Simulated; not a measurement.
Computed with an electronic-structure code on PBE0-D4/def2-TZVP structures; ΔE is electronic, products minus reactants. CBS: MP2 limit from def2 TZ/QZ plus the TZ coupled-cluster correction, frozen cores. DFT in def2-TZVPP. One conformer a species, not always the lowest.

Reaction (redistribution): `CB(F)[CH2][AlH2]` + `CC[SiH2][AlH2]` → `CB(F)[SiH2][AlH2]` + `CC[CH2][AlH2]`

```csv
level,ΔE (kcal/mol)
PBE0,20.6
HF/def2-TZVPP,22.3
```

Q: What does CCSD(T)/CBS give? (An estimate is asked.)

A: The calculation gave: +21.8 kcal/mol. The listed levels differ from it by -1.2, 0.5 kcal/mol.

Largest T1 diagnostic among the species: 0.014.

From PBE to PBE0 (25 % exact exchange), in def2-TZVPP and without D4, ΔE moves by +1.3 kcal/mol.

CCSD(T)/CBS has its own doubt, a few kJ/mol and more with outer-core shells, so smaller differences from it don't rank the levels.

Wall times of runs on species here: PBE0-D4/def2-TZVP vibrational analysis (2 runs), 1.7 to 2.1 min each. They ran on 4 threads of AMD EPYC 7B13 or Intel Xeon Platinum 8488C. Shared hosts; development build.
